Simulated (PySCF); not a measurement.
PySCF was given this input:
```python
from pyscf import gto, scf, cc

mol = gto.Mole()
mol.atom = '''
    S     0.008638   -0.007341    1.192886
    C     0.002988    1.225833   -0.005095
    C    -0.003171   -1.225678   -0.020136
    C    -0.007387    0.715073   -1.261196
    C    -0.010941   -0.699498   -1.269875
    H     0.007731    2.253480    0.299008
    H    -0.003601   -2.256990    0.271334
    H    -0.012358    1.318248   -2.151350
    H    -0.018915   -1.291672   -2.167363
'''
mol.basis = 'cc-pvdz'
mol.charge = 0
mol.spin = 0
mol.verbose = 4
mol.max_memory = 1800
mol.build()

mf = scf.RHF(mol)
mf.kernel()

mycc = cc.CCSD(mf, frozen=9)
mycc.kernel()
print('E(CCSD) = %.10f' % mycc.e_tot)
```

### Question
Estimate the SCF-reference HOMO energy that CCSD/cc-pVDZ run with PySCF returns for this input.

### Answer
-8.88 eV

### Question
Estimate the nuclear repulsion energy that CCSD/cc-pVDZ returns for this input.

### Answer
203.5258 Eh

### Question
What is the computed T1 diagnostic (CCSD/cc-pVDZ)?

### Answer
0.012

### Question
What SCF-reference Mulliken (on the basis functions themselves) charges in atom order does CCSD/cc-pVDZ give?

### Answer
S1 0.14, C2 -0.15, C3 -0.15, C4 0.00, C5 0.00, H6 0.05, H7 0.05, H8 0.03, H9 0.03
